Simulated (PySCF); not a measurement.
C4H10O2, charge +1, doublet, at a GFN2-xTB geometry (a state made from the parent by changing its charge; the spin is typed, not shown lowest).

PySCF was given this input:
```python
from pyscf import gto, scf, dft, solvent

mol = gto.M(
    atom='''
C     2.41380901    0.05171051   -0.34214478
O     1.31858145    0.77329177    0.14330769
C     0.13058013    0.70596588   -0.49069340
C    -0.79893146   -0.51123259    0.14278122
C    -2.01121668   -0.67647520   -0.73832560
O    -1.16305750   -0.18059531    1.40335013
H     3.30422362    0.66366058   -0.16594986
H     2.54817861   -0.86867546    0.24410781
H     2.32255188   -0.19580282   -1.40215568
H    -0.44139039    1.61249080   -0.27271736
H     0.20174438    0.49697897   -1.56297785
H    -0.11934821   -1.37791593    0.09089244
H    -2.66051379    0.19451155   -0.68285059
H    -1.74349421   -0.87628918   -1.77044620
H    -2.58937928   -1.52009453   -0.35428801
H    -0.47221014   -0.29024722    2.07341824
''',
    basis='6-31g',
    charge=1,
    spin=1,
    verbose=3,
)

mf = dft.UKS(mol)
mf.xc = 'b3lyp'
mf = mf.PCM()
mf.with_solvent.method = 'COSMO'
mf.with_solvent.eps = 19.264
mf.kernel()
```

Task: What number of basis functions does B3LYP/6-31G, COSMO(2-propanol) (PySCF) give?

Result: 74

Task: Estimate the Mulliken (on the basis functions themselves) charges in atom order that B3LYP/6-31G, COSMO(2-propanol) returns for this input.

Result: C1 -0.22, O2 -0.36, C3 -0.06, C4 0.07, C5 -0.42, O6 -0.49, H7 0.24, H8 0.23, H9 0.21, H10 0.26, H11 0.25, H12 0.25, H13 0.19, H14 0.19, H15 0.21, H16 0.45

These values belong to the state on which the SCF converged, which isn't shown to be the lowest.

Task: Roughly what does it cost on one core?

Result: around 2.1 core-minutes (rough).
